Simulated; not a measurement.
Values are calculated unless marked as measured or tabulated.
All-electron atom: Md28+ in [Xe] 4f14 5d5. Level of theory: Dirac Kohn-Sham, PBE, spin-unpolarised, spherical densities, finite nucleus; open shells fill j = l - 1/2 first; Fermi nuclear charge, rms radius 5.89 fm (estimated from 0.836 A^(1/3) + 0.57 fm) (a radial shooting solver on a logarithmic mesh with Libxc functionals).

Unscreened Slater integrals over Kohn-Sham orbitals (eV). Large and small components are both included.

\begin{tabular}{lr}
integral & value \\ \hline
F0(5d5/2,5d5/2) & 37.535 \\
F2(5d5/2,5d5/2) & 19.894 \\
F4(5d5/2,5d5/2) & 13.781 \\
F0(5d5/2,5d3/2) & 38.014 \\
F2(5d5/2,5d3/2) & 20.113 \\
G2(5d5/2,5d3/2) & 20.014 \\
G4(5d5/2,5d3/2) & 13.869 \\
F0(5d5/2,5p3/2) & 38.739 \\
F2(5d5/2,5p3/2) & 20.543 \\
G1(5d5/2,5p3/2) & 26.013 \\
G3(5d5/2,5p3/2) & 16.622 \\
F0(5d5/2,5p1/2) & 40.478 \\
G3(5d5/2,5p1/2) & 15.259 \\
F0(5d3/2,5d3/2) & 38.522 \\
F2(5d3/2,5d3/2) & 20.393 \\
F0(5d3/2,5p3/2) & 39.285 \\
F2(5d3/2,5p3/2) & 20.895 \\
G1(5d3/2,5p3/2) & 26.509 \\
G3(5d3/2,5p3/2) & 16.976 \\
F0(5d3/2,5p1/2) & 41.145 \\
G1(5d3/2,5p1/2) & 25.443 \\
F0(5p3/2,5p3/2) & 40.125 \\
F2(5p3/2,5p3/2) & 21.571 \\
F0(5p3/2,5p1/2) & 42.141 \\
G2(5p3/2,5p1/2) & 20.735 \\
F0(5p1/2,5p1/2) & 44.725 \\
\end{tabular}

Timing: the calculation behind this took 0.14 s (wall time) on one thread (processor not recorded).
